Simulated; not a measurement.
Values are calculated unless marked as measured or tabulated.
Te3+, configuration [Kr] 4d10 5s2 5p1. Level of theory: scalar-relativistic Kohn-Sham, LDA (Slater exchange, Perdew-Wang correlation), spin-polarised, spherical densities, finite nucleus; open shells are filled with parallel spins first (spin-orbit coupling, left out, can overturn this in heavy ions); Fermi nuclear charge, rms radius 4.7423 fm (a radial shooting solver on a logarithmic mesh with Libxc functionals).

Normalised radial functions P(r) = r R(r), r in bohr:

```
   r/bohr * 5p up, o 6s up (the largest magnitude, 0.779, reaches the edge; | marks zero, & curves that meet)
  0.00151                             *o
 0.002047                             *o
 0.002752                             *o
 0.003729                             *o
 0.005054                             * o
 0.006795                             * o
  0.00921                             |*o
  0.01238                             |*o
  0.01678                             | &
  0.02256                             | o*
  0.03058                             |o  *
  0.04111                            o|    *
  0.05572                          o  |     *
  0.07551                         o   |    *
   0.1015                          o  |  *
   0.1376                           * o
    0.185                      *      |   o
   0.2507                     *       |    o
   0.3371                          *  | o
   0.4568                        o    |      *
   0.6142                     o       |            *
   0.8323                           o |       *
    1.128                      *      |       o
    1.517       *                     |            o
    2.055  *                          |   o
    2.763         *       o           |
    3.745        o           *        |
    5.035             o             * |
    6.824                       o     *
    9.175                            o*
    12.43                             &
```

5p up: eigenvalue -32.380 eV, 3 radial nodes at r = 0.122, 0.372, 0.990 bohr, <r> = 2.22 bohr, 90 % of the charge inside 3.20 bohr. 6s up (empty): eigenvalue -16.712 eV, 5 radial nodes at r = 0.0346, 0.137, 0.366, 0.883, 2.22 bohr, <r> = 4.01 bohr, 90 % of the charge inside 5.65 bohr.

Time and hardware: the run behind this took 0.17 s of wall time on one thread (processor not recorded).
